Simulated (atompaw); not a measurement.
# Building the PAW (atompaw) potential for Lu (PBE, scalar-relativistic).

```
Element                 : lutetium
Generator               : atompaw 4.2.0.5
Type                    : PAW
Functional              : PBE
Relativity              : scalar-relativistic
Frozen core             : [Kr] 4d10
Valence charge          : 25
Reference configuration : 4f14 5s2 5p6 5d1 6s1.5 6p0 (charge +0.5)
Partial waves           : 5s (bound): rc 1.25 bohr; 6s (bound): rc 1.90 bohr; 5p (bound): rc 2.40 bohr; 6p (bound, empty): rc 3.00 bohr; 5d (bound): rc 3.00 bohr; 5d channel at 4.4 Ry: rc 3.00 bohr; 4f (bound): rc 1.00 bohr; 4f channel at 1 Ry: rc 1.00 bohr
Local potential         : troulliermartins scheme with l = 4 at 1 Ry, radius 2.10 bohr
Core correction         : smooth core density matched at 2.65 bohr
Augmentation charge     : sinc compensation charge, radius 2.30 bohr; PAW radius 3.00 bohr; waves and projectors: modrrkj vanderbiltortho
```

All-electron outer shells of the reference configuration (PBE, scalar-relativistic, ld1.x):

```
shell  level (eV)  outermost node (bohr)  outermost maximum (bohr)
   4p     -361.35                   0.25                      0.47
   4d     -195.08                   0.23                      0.48
   5s      -64.23                   0.57                      1.04
   5p      -34.84                   0.61                      1.19
   4f      -12.79                      –                      0.47
   6s       -7.33                   1.41                      3.00
   5d       -4.65                   0.68                      1.82
   6p       -3.57                   1.72                      4.00
```

Q: Does the generator finish with these settings?

A: Yes, a potential is produced.

Q: Estimate the cutoffs (Ry, on a coarse ladder) from which the occupation-weighted sum of valence levels, in a spherical-Bessel basis at the reference potential, stays within 10 and 1 mRy of its value at 400 Ry.

A: 200 Ry and 300 Ry.

Q: What does a ghost test show?

A: Ghost state, extra bound levels that the all-electron valence spectrum of the same l lacks: p at -6.7 eV. A true bound ghost makes a file unfit for plane-wave use.

Q: Is the overlap operator S = 1 + Σ q|β⟩⟨β| positive definite (Bessel basis up to 400 Ry)?

A: Yes: its lowest eigenvalue is 0.03 (f channel).

Q: Which valence shell sets the plane-wave cutoff?

A: 4f: its level needs 180 Ry to come within 1 mRy, against 50 Ry for 5s.

The atompaw run behind this took 18 s on one thread (processor not recorded).
